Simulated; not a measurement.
A set of 12 reactions (redistribution), with CCSD(T)/CBS values in kJ/mol:

```csv
reaction,ΔE
`C[SiH](C)N(C(C)(C)C)[Si](C)(C)C` + `Cl[SiH2][S][GeH3]` → `C[SiH](C)S[SiH2]Cl` + `CC(C)(C)[N]([GeH3])[Si](C)(C)C`,9.0
`NB1CS1` + `OB[NH][GaH2]` → `[GaH2][NH]B1CS1` + `NBO`,-17.3
`[Cl][GeH2][SeH]` + `F[SiH](F)Cl` → `[Cl][GeH]([Cl])[SeH]` + `F[SiH2]F`,29.1
`C[SiH](C)N(C(C)(C)C)[Si](C)(C)C` + `C[N](C)[GeH3]` → `CN(C)[SiH](C)C` + `CC(C)(C)[N]([GeH3])[Si](C)(C)C`,-12.6
`NBO[SiH2]Cl` + `NC[SiH2][GeH3]` → `Cl[SiH2][SiH2][GeH3]` + `NBOCN`,151.2
`[CH3][GeH]([NH2])[F]` + `N[SiH](N)Cl` → `[CH3][GeH]([NH2])[NH2]` + `N[SiH](F)Cl`,-9.6
`[OH][Ge]([Cl])([Cl])[Cl]` + `[F][Ge][Br]` → `[Cl][Ge]([Cl])([Cl])[Br]` + `[OH][Ge][F]`,-5.5
`N[Si@H](F)S[Si@@H](N)Cl` + `CO[SiH2]N` → `N[SiH2]O[SiH](N)Cl` + `CS[SiH](N)F`,-106.7
`FB(Cl)Br` + `CC1BO1` → `CB(Cl)Br` + `FC1BO1`,151.5
`NC[SiH](N)O` + `C[NH][AlH][OH]` → `NC[SiH](O)O` + `C[NH][AlH][NH2]`,4.1
`C[Se][SiH3]` + `C=C([SiH3])BN` → `NB[Se][SiH3]` + `C=C(C)[SiH3]`,-57.3
`[SiH3]C1=C[SiH2]1` + `C[O][Zn][O][SiH3]` → `[SiH3][O][Zn][O][SiH3]` + `CC1=C[SiH2]1`,-172.8
```

Calculated with an electronic-structure code (gas phase, PBE0-D4/def2-TZVP geometries, no zero-point term in ΔE). CBS: MP2 limit from def2 TZ/QZ plus the TZ coupled-cluster correction, frozen cores. This one scheme is used for every species. Functionals use def2-TZVPP. B3LYP here is the variant with VWN-RPA as its local correlation; programs differ in this. For Br, Ga, Ge, Se outer-core shells are correlated without core-valence functions, which leaves a few kJ/mol of doubt a bond. Scalar relativity is left out up to krypton. Each species was taken in one conformer, which may not be the lowest. Close contacts that the SMILES don't draw, and that count in the energies: Ga···O 2.21 Å in `OB[NH][GaH2]`.

Problem. Give the mean, mean absolute and largest difference (level minus CCSD(T)/CBS, kJ/mol) for: PBE-D4, ωB97X-V, ωB97M-V, B2PLYP, PBE, PBE0, B3LYP, HF/def2-TZVPP, MP2/def2-TZVPP, CCSD/def2-TZVPP, HF/def2-QZVPP, SCS-MP2/def2-QZVPP, HF/CBS(def2), MP2/CBS(def2). (An estimate is asked.)

Solution. Computed: 
| level | mean | mean absolute | largest |
| --- | --- | --- | --- |
| PBE-D4 | 0.7 | 7.8 | -26.5 |
| ωB97X-V | 0.7 | 3.5 | -9.3 |
| ωB97M-V | 2.0 | 2.7 | 6.2 |
| B2PLYP | 0.5 | 1.8 | 3.9 |
| PBE | 0.4 | 7.3 | -26.5 |
| PBE0 | 0.2 | 5.2 | -19.1 |
| B3LYP | 0.8 | 4.1 | 7.0 |
| HF/def2-TZVPP | 0.0 | 5.6 | -11.6 |
| MP2/def2-TZVPP | -0.4 | 3.0 | 8.3 |
| CCSD/def2-TZVPP | 0.0 | 1.2 | 1.9 |
| HF/def2-QZVPP | 0.3 | 6.3 | -13.1 |
| SCS-MP2/def2-QZVPP | -0.1 | 2.9 | 9.3 |
| HF/CBS(def2) | 0.3 | 6.4 | -13.3 |
| MP2/CBS(def2) | -0.5 | 3.3 | 11.3 |

The largest T1 diagnostic in the set is 0.016, for `C[O][Zn][O][SiH3]` (customary mark 0.02).

CCSD(T)/CBS is a level of theory with its own doubt, and the functionals carry their triple-zeta basis error, so these figures describe this set and don't rank the functionals.

Wall-clock times of runs on species here (3 to 37 atoms): PBE-D4/def2-TZVPP single point (46 runs), 0.55 to 12 s each on 2 to 11 threads, plus one NVIDIA H100 GPU for 8 of the runs; B97M-V/def2-TZVPP single point (35 runs), 1.6 to 22 s each on 2 to 11 threads, plus one NVIDIA H100 GPU for 5 of the runs; MP2/def2-QZVPP single point (39 runs), 3.6 to 42 s each on 2 to 11 threads, plus one NVIDIA H100 GPU for 7 of the runs; PBE0-D4/def2-TZVP vibrational analysis (32 runs), 4.1 s to 4 min each on 2 to 4 threads, plus one NVIDIA H100 GPU for 3 of the runs. They ran on various AMD EPYC, Arm Neoverse and Intel Xeon processors (where recorded). Some hosts and some GPUs were shared, so the times are rough. The program was a development build.
